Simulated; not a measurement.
Polarisabilities and homonuclear dispersion coefficients (atomic units). Level of theory: scalar-relativistic Kohn-Sham, exchange-only LDA, spin-polarised, spherical densities, finite nucleus; open shells are filled with parallel spins first (spin-orbit coupling, left out, can overturn this in heavy ions); Fermi nuclear charge, rms radius of each element as measured or else 0.836 A^(1/3) + 0.57 fm (a radial shooting solver on a logarithmic mesh with Libxc functionals). Response by self-consistent Sternheimer equations with the Hartree and adiabatic exchange-only LDA kernel, the relativistic mass of each level held fixed and spin-orbit coupling left out. For heavy and open-shell atoms this level of theory can miss by tens of per cent. "Uncoupled" leaves out the induced potential. Quadrupole and octupole values are given only where no p, d or f shell is open.

species,configuration,alpha1 (bohr^3),"alpha1, uncoupled",alpha2 (bohr^5),alpha3 (bohr^7),C6,C8,recommended alpha1
Db,[Rn] 5f14 6d3 7s2,85.18,180.4,-,-,1095,-,42 +/- 4
Pd,[Kr] 4d10,35.02,58.74,873.6,9033,255.8,12300,26.14 +/- 0.1
Sb,[Kr] 4d10 5s2 5p3,52.36,79.37,-,-,587.4,-,43 +/- 2
N3+,[He] 2s2,2.094,3.987,1.531,3.271,2.061,11.70,-
No2+,[Rn] 5f14,9.003,22.10,23.60,291.2,63.82,895.5,-
As,[Ar] 3d10 4s2 4p3,36.61,52.56,-,-,318.3,-,30 +/- 1
Ir,[Xe] 4f14 5d7 6s2,49.71,103.0,-,-,544.8,-,54 +/- 7
Sm3+,[Xe] 4f5,6.476,12.10,-,-,37.41,-,-

Recommended values: Schwerdtfeger and Nagle, table of static dipole polarisabilities (2023 update), measured or computed.

Timing: 8 timed runs behind this took 0.19 to 6.5 s of wall time each (median 1.7 s), on one thread (processor not recorded).
